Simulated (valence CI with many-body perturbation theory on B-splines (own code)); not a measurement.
E1 transitions of Rf²¹⁺

Level of theory: valence CI with perturbative core correlation (CI+MBPT): five valence electrons over a frozen Dirac-Fock core [Xe] 4f14 5d10, radial functions for each j: 7 s, 7 p, 7 d, 7 f, 4 g, 2 h, with the one-electron correlation potential Σ1 (screened to all orders), the two-electron term Σ2, the three-electron term Σ3, Breit, model QED; selected single and double excitations, second order for the rest, scaled by the run's own slope (own B-spline code, finite nucleus).

No measured levels were compared; by estimate terms of the open shell hold to a few per cent of their energy, and close levels can change places. Among the levels kept, up to 1100 cm⁻¹ of a level comes from second order outside the variational space, and about a tenth of that is noise between levels of different J, which matters for small intervals. The start configuration was taken from a lighter ion of the sequence.

Lines 51 to 100 of 543 in falling wavelength, among levels below 277000 cm⁻¹, chosen from the strongest by gf and those to the six lowest levels. Wavelengths and rates use the calculated energies, so an error of 2000 cm⁻¹ moves a line at 818.3 Å by 1.6 % and its rate by three times that or more. Electric multipoles are in the length gauge, E1 and E2 with the static RPA response of the core. Weak lines are less certain than strong ones. Lines between different terms over intervals too small for the method are left out, as are lines whose strength nearly cancels. Where a level lies close to another of its J and parity, the split of strength between their lines is uncertain. The highest levels of a list are the least certain.

Levels are named by their leading jj configuration (3d3/2^4 stands for four electrons in 3d with j = 3/2), which in mixed levels can hold well under half, so a name can repeat and another be missing. Letters in brackets count levels of one name in rising energy.

| λ vac (Å) | Upper | Lower | A (s⁻¹) | S (a.u.) |
| --- | --- | --- | --- | --- |
| 818.3 | (5f5/2^4 6s) J=5/2 | (5f5/2^3 6s^2) J=5/2 | 1.74e+05 | 2.82e-04 |
| 816.8 | (5f5/2^3 5f7/2 6s) J=7/2 [a] | (5f5/2^2 5f7/2 6s^2) J=5/2 [a] | 4.16e+05 | 8.95e-04 |
| 815.9 | (5f5/2^2 5f7/2^2 6s) J=17/2 [a] | (5f5/2 5f7/2^2 6s^2) J=15/2 | 2.82e+05 | 1.36e-03 |
| 813.7 | (5f5/2 5f7/2^3 6s) J=15/2 [a] | (5f7/2^3 6s^2) J=15/2 | 5.52e+05 | 2.35e-03 |
| 812.8 | (5f5/2^3 5f7/2 6s) J=9/2 [a] | (5f5/2^2 5f7/2 6s^2) J=9/2 [a] | 4.69e+05 | 1.24e-03 |
| 810.7 | (5f5/2^3 5f7/2 6s) J=9/2 [c] | (5f5/2^2 5f7/2 6s^2) J=9/2 [b] | 5.62e+05 | 1.48e-03 |
| 809.6 | (5f5/2^2 5f7/2^2 6s) J=5/2 [h] | (5f5/2 5f7/2^2 6s^2) J=7/2 [c] | 3.80e+05 | 5.98e-04 |
| 809.5 | (5f5/2^2 5f7/2^2 6s) J=17/2 [c] | (5f5/2 5f7/2^2 6s^2) J=17/2 | 3.17e+05 | 1.50e-03 |
| 807.9 | (5f5/2^2 5f7/2^2 6s) J=15/2 [c] | (5f5/2 5f7/2^2 6s^2) J=13/2 [b] | 1.58e+05 | 6.58e-04 |
| 807.1 | (5f5/2^3 5f7/2 6s) J=11/2 [c] | (5f5/2^2 5f7/2 6s^2) J=11/2 [b] | 1.25e+06 | 3.90e-03 |
| 799.6 | (5f5/2^3 5f7/2 6s) J=17/2 | (5f5/2^2 5f7/2 6s^2) J=15/2 | 2.13e+05 | 9.65e-04 |
| 799.0 | (5f5/2 5f7/2^3 6s) J=5/2 [a] | (5f7/2^3 6s^2) J=5/2 | 4.61e+05 | 6.96e-04 |
| 797.0 | (5f5/2^3 5f7/2 6s) J=5/2 [c] | (5f5/2^2 5f7/2 6s^2) J=3/2 [b] | 4.81e+05 | 7.21e-04 |
| 796.4 | (5f5/2^2 5f7/2^2 6s) J=17/2 [d] | (5f7/2^3 6s^2) J=15/2 | 8.04e+05 | 3.61e-03 |
| 794.4 | (5f5/2^3 5f7/2 6s) J=5/2 [a] | (5f5/2^2 5f7/2 6s^2) J=5/2 [a] | 5.16e+05 | 7.67e-04 |
| 793.4 | (5f5/2 5f7/2^3 6s) J=1/2 | (5f7/2^3 6s^2) J=3/2 | 1.53e+06 | 7.57e-04 |
| 791.1 | (5f5/2 5f7/2^3 6s) J=7/2 [a] | (5f5/2 5f7/2^2 6s^2) J=7/2 [d] | 5.93e+05 | 1.16e-03 |
| 788.9 | (5f5/2^3 5f7/2 6s) J=7/2 [f] | (5f5/2 5f7/2^2 6s^2) J=9/2 [b] | 4.03e+05 | 7.82e-04 |
| 787.7 | (5f5/2^2 5f7/2^2 6s) J=5/2 [j] | (5f5/2 5f7/2^2 6s^2) J=7/2 [d] | 8.37e+05 | 1.21e-03 |
| 781.5 | (5f5/2 5f7/2^3 6s) J=11/2 [a] | (5f5/2 5f7/2^2 6s^2) J=9/2 [c] | 8.25e+05 | 2.33e-03 |
| 781.2 | (5f5/2 5f7/2^3 6s) J=5/2 [b] | (5f7/2^3 6s^2) J=5/2 | 8.42e+05 | 1.19e-03 |
| 781.1 | (5f5/2^3 5f7/2 6s) J=9/2 [d] | (5f5/2^2 5f7/2 6s^2) J=9/2 [b] | 4.05e+05 | 9.52e-04 |
| 780.3 | (5f5/2^2 5f7/2^2 6s) J=9/2 [c] | (5f5/2 5f7/2^2 6s^2) J=7/2 [b] | 3.58e+05 | 8.39e-04 |
| 778.7 | (5f5/2^3 5f7/2 6s) J=13/2 [b] | (5f5/2^2 5f7/2 6s^2) J=15/2 | 1.70e+05 | 5.54e-04 |
| 776.2 | (5f5/2^2 5f7/2^2 6s) J=9/2 [c] | (5f5/2 5f7/2^2 6s^2) J=9/2 [b] | 2.36e+05 | 5.44e-04 |
| 774.3 | (5f5/2^3 5f7/2 6s) J=7/2 [b] | (5f5/2^2 5f7/2 6s^2) J=5/2 [a] | 5.29e+05 | 9.70e-04 |
| 771.3 | (5f5/2^2 5f7/2^2 6s) J=13/2 [a] | (5f5/2 5f7/2^2 6s^2) J=13/2 [a] | 2.31e+05 | 7.33e-04 |
| 765.4 | (5f5/2^2 5f7/2^2 6s) J=11/2 [i] | (5f7/2^3 6s^2) J=9/2 | 3.68e+05 | 9.79e-04 |
| 763.3 | (5f5/2^2 5f7/2^2 6s) J=13/2 [e] | (5f5/2 5f7/2^2 6s^2) J=13/2 [b] | 1.68e+05 | 5.17e-04 |
| 761.4 | (5f5/2^2 5f7/2^2 6s) J=15/2 [a] | (5f5/2 5f7/2^2 6s^2) J=13/2 [a] | 2.09e+05 | 7.29e-04 |
| 761.2 | (5f5/2^3 5f7/2 6s) J=15/2 [b] | (5f5/2^2 5f7/2 6s^2) J=15/2 | 5.76e+05 | 2.01e-03 |
| 760.3 | (5f5/2^2 5f7/2^2 6s) J=13/2 [i] | (5f7/2^3 6s^2) J=11/2 | 2.87e+05 | 8.71e-04 |
| 757.8 | (5f5/2^4 6s) J=3/2 | (5f5/2^3 6s^2) J=3/2 | 1.42e+06 | 1.22e-03 |
| 757.7 | (5f5/2 5f7/2^3 6s) J=9/2 [a] | (5f5/2 5f7/2^2 6s^2) J=7/2 [c] | 3.92e+05 | 8.41e-04 |
| 757.1 | (5f5/2^2 5f7/2^2 6s) J=7/2 [j] | (5f5/2 5f7/2^2 6s^2) J=7/2 [d] | 7.13e+05 | 1.22e-03 |
| 756.8 | (5f5/2^3 5f7/2 6s) J=9/2 [d] | (5f5/2^2 5f7/2 6s^2) J=11/2 [b] | 1.51e+06 | 3.23e-03 |
| 754.9 | (5f5/2^2 5f7/2^2 6s) J=7/2 [c] | (5f5/2 5f7/2^2 6s^2) J=7/2 [b] | 5.54e+05 | 9.40e-04 |
| 753.7 | (5f5/2^2 5f7/2^2 6s) J=17/2 [e] | (5f7/2^3 6s^2) J=15/2 | 1.44e+05 | 5.46e-04 |
| 746.8 | (5f5/2^2 5f7/2^2 6s) J=11/2 [c] | (5f5/2 5f7/2^2 6s^2) J=9/2 [a] | 3.43e+05 | 8.47e-04 |
| 745.1 | (5f5/2^2 5f7/2^2 6s) J=11/2 [a] | (5f5/2^2 5f7/2 6s^2) J=9/2 [b] | 2.12e+05 | 5.20e-04 |
| 744.1 | (5f5/2^2 5f7/2^2 6s) J=11/2 [k] | (5f5/2 5f7/2^2 6s^2) J=9/2 [c] | 3.32e+05 | 8.10e-04 |
| 742.5 | (5f5/2^2 5f7/2^2 6s) J=7/2 [d] | (5f5/2 5f7/2^2 6s^2) J=7/2 [b] | 2.91e+05 | 4.70e-04 |
| 741.5 | (5f5/2^3 5f7/2 6s) J=11/2 [b] | (5f5/2^2 5f7/2 6s^2) J=13/2 | 7.85e+04 | 1.90e-04 |
| 738.9 | (5f5/2^2 5f7/2^2 6s) J=7/2 [d] | (5f5/2 5f7/2^2 6s^2) J=9/2 [b] | 6.55e+05 | 1.04e-03 |
| 738.0 | (5f5/2^4 6s) J=5/2 | (5f5/2^3 6s^2) J=3/2 | 2.53e+06 | 3.01e-03 |
| 737.4 | (5f5/2^3 5f7/2 6s) J=9/2 [c] | (5f5/2^2 5f7/2 6s^2) J=7/2 [b] | 8.30e+05 | 1.64e-03 |
| 737.2 | (5f5/2^2 5f7/2^2 6s) J=9/2 [e] | (5f5/2 5f7/2^2 6s^2) J=7/2 [b] | 5.01e+05 | 9.91e-04 |
| 735.0 | (5f5/2^2 5f7/2^2 6s) J=7/2 [j] | (5f5/2 5f7/2^2 6s^2) J=7/2 [c] | 4.15e+05 | 6.50e-04 |
| 733.9 | (5f5/2^2 5f7/2^2 6s) J=11/2 [f] | (5f5/2 5f7/2^2 6s^2) J=13/2 [b] | 3.78e+05 | 8.85e-04 |
| 731.2 | (5f5/2^2 5f7/2^2 6s) J=17/2 [d] | (5f5/2 5f7/2^2 6s^2) J=17/2 | 2.65e+05 | 9.19e-04 |

The calculation behind this took 29 min of wall time on one thread of Intel Xeon at 2.3 GHz. The host was shared, so the time is rough.
